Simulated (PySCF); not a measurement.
**Predicted spectroscopic data**

Computational details: GFN2-xTB geometry, PBE0/pcSseg-1 with gauge-including orbitals, in PySCF 2.14 (one conformer, fast rotation and ring inversion assumed for equivalent nuclei, relativity neglected, in vacuum).

Referencing at the same level of theory: 1H, 13C against TMS. Splittings of carbon signals by F and P are missing where no couplings were computed. Where no couplings were computed, multiplicities follow the n + 1 count of equivalent neighbours, and m marks all less simple cases (inequivalent or close neighbours, rings, F or P nearby). Acid and N–H amide carbonyl carbons lie up to 10 ppm further downfield in solution (hydrogen bonding). Shifts are as computed. Against solution values, carbons near 30 ppm lie about +3 ppm off and those near 130 ppm about +5 ppm. Of 1309 compounds with measured shifts, 239 miss one by over three times the rms of a fit or turn the order of signals round; such compounds aren't used in these exercises. OH and NH positions are gas-phase values without hydrogen bonding to other molecules.

**1.** `C(#C[Si@H]([C@@H](C(=C)C)C)F)C`, C$_{8}$H$_{13}$FSi. 1H NMR (500 MHz, computed): δ 5.03 (m, 1H), 5.00 (m, 1H), 4.96 (m, 1H), 2.11 (s, 3H), 1.90 (s, 3H), 1.90 (m, 1H), 1.39 (d, 3H). 13C{1H} NMR (computed): δ 156.0 (C), 115.5 (CH2), 113.7 (C), 84.4 (C), 40.7 (CH), 23.4 (CH3), 13.8 (CH3), 5.7 (CH3).

**2.** SMILES O=C(C)N[Si](C)([SiH3])[SiH3], C$_{3}$H$_{13}$NOSi$_{3}$. 1H NMR (500 MHz, computed): δ 4.41 (br s, 1H), 3.51 (s, 6H), 2.05 (s, 3H), 0.34 (s, 3H). 13C{1H} NMR (computed): δ 180.2 (C), 23.8 (CH3), -0.2 (CH3).

**3.** `C/C(C=O)=N/[Si@H](O)O[SiH3]`, C$_{3}$H$_{9}$NO$_{3}$Si$_{2}$. 1H NMR (500 MHz, computed): δ 9.26 (s, 1H), 5.24 (s, 3H), 4.90 (s, 1H), 2.69 (s, 3H), 2.01 (br s, 1H). 13C{1H} NMR (computed): δ 188.8 (CH), 175.3 (C), 30.5 (CH3).

Cost: 3 timed runs behind this (PBE0/pcSseg-1 NMR shielding; inputs of 18 to 23 atoms) took 58 s to 1.9 min of wall time each, on one thread of Arm Neoverse N1 or Arm Neoverse V1. The hosts were shared, so the times are rough.
